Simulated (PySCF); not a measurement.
C3H6BNO2, SMILES C1N=COCB1O. Heavy atoms are numbered as in [OH:1][B:2]1[CH2:3][N:4]=[CH:5][O:6][CH2:7]1. Hydrogens are named by the atom that carries them.

Coordinates come from a ωB97X-D3(BJ)/def2-SVP optimisation. This is a generated structure with no PubChem entry under its InChIKey; it may be hypothetical. Other conformers were not sampled.

All values below come from M06-2X/def2-TZVP (PySCF).

ESP charges are fitted to the potential on shells at 1.4 to 2.0 van der Waals radii. Atomic charges (e), one atom of each kind:

```json
[
 {"atom": "O1 (OH)", "meta-Löwdin": "(withheld)", "Löwdin": "0.21", "IAO": "-0.53", "ESP fit": "-0.71"},
 {"atom": "B2", "meta-Löwdin": "(withheld)", "Löwdin": "-0.66", "IAO": "0.43", "ESP fit": "0.27"},
 {"atom": "C3 (CH2)", "meta-Löwdin": "-0.24", "Löwdin": "-0.24", "IAO": "-0.32", "ESP fit": "0.56"},
 {"atom": "N4", "meta-Löwdin": "-0.33", "Löwdin": "0.07", "IAO": "-0.36", "ESP fit": "-0.83"},
 {"atom": "C5 (CH)", "meta-Löwdin": "0.22", "Löwdin": "-0.36", "IAO": "0.21", "ESP fit": "0.53"},
 {"atom": "O6", "meta-Löwdin": "(withheld)", "Löwdin": "0.22", "IAO": "-0.37", "ESP fit": "-0.49"},
 {"atom": "C7 (CH2)", "meta-Löwdin": "-0.14", "Löwdin": "-0.24", "IAO": "-0.23", "ESP fit": "0.22"},
 {"atom": "H on O1", "meta-Löwdin": "0.35", "Löwdin": "0.21", "IAO": "0.37", "ESP fit": "0.43"},
 {"atom": "H on C3", "meta-Löwdin": "0.14", "Löwdin": "0.17", "IAO": "0.17", "ESP fit": "-0.04"},
 {"atom": "H on C5", "meta-Löwdin": "(withheld)", "Löwdin": "0.14", "IAO": "0.16", "ESP fit": "0.06"},
 {"atom": "H on C7", "meta-Löwdin": "(withheld)", "Löwdin": "0.16", "IAO": "0.15", "ESP fit": "0.01"}
]
```

Task: Fill in the missing entries. (The exact figures need the calculation; the answer reports its results.)

Result: 
- O1 (OH), meta-Löwdin: -0.50
- B2, meta-Löwdin: 0.36
- O6, meta-Löwdin: -0.37
- H on C5, meta-Löwdin: 0.13
- H on C7, meta-Löwdin: 0.12

Computed Mayer and Wiberg (Löwdin basis) orders of the bonds:
```json
[
 {"bond": "O1–B2", "Mayer": "1.40", "Wiberg": "2.00"},
 {"bond": "B2–C3", "Mayer": "1.06", "Wiberg": "1.21"},
 {"bond": "C3–N4", "Mayer": "0.92", "Wiberg": "1.29"},
 {"bond": "N4–C5", "Mayer": "1.99", "Wiberg": "2.34"},
 {"bond": "C5–O6", "Mayer": "1.10", "Wiberg": "1.67"},
 {"bond": "B2–C7", "Mayer": "1.02", "Wiberg": "1.18"},
 {"bond": "O6–C7", "Mayer": "0.90", "Wiberg": "1.37"}
]
```
